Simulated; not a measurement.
The numbers below are computed, except where a source is named.
Md53+, configuration [Kr] 4d10 4f2. Level of theory: Dirac Kohn-Sham, BLYP, spin-unpolarised, spherical densities, finite nucleus; open shells are shared between the two j in proportion to 2j + 1; Fermi nuclear charge, rms radius 5.89 fm (estimated from 0.836 A^(1/3) + 0.57 fm) (a radial shooting solver on a logarithmic mesh with Libxc functionals).

Spin-orbit splittings of the eigenvalues, e(l+1/2) - e(l-1/2), with zeta = 2 splitting/(2l+1) and mean radii in bohr:

shell,occ.,splitting (eV),zeta (eV),<r> j=l-1/2,<r> j=l+1/2
2p,6,6161,4107,0.03876,0.05029
3p,6,1476,983.8,0.1181,0.1381
3d,10,282.2,112.9,0.1184,0.1241
4p,6,464.2,309.4,0.2562,0.2878
4d,10,88.08,35.23,0.2759,0.2843
4f,2,27.60,7.887,0.2569,0.2606
5p,0,187.6,125.1,0.4627,0.5064

Timing: the run behind this took 0.12 s of wall time on one thread (processor not recorded).
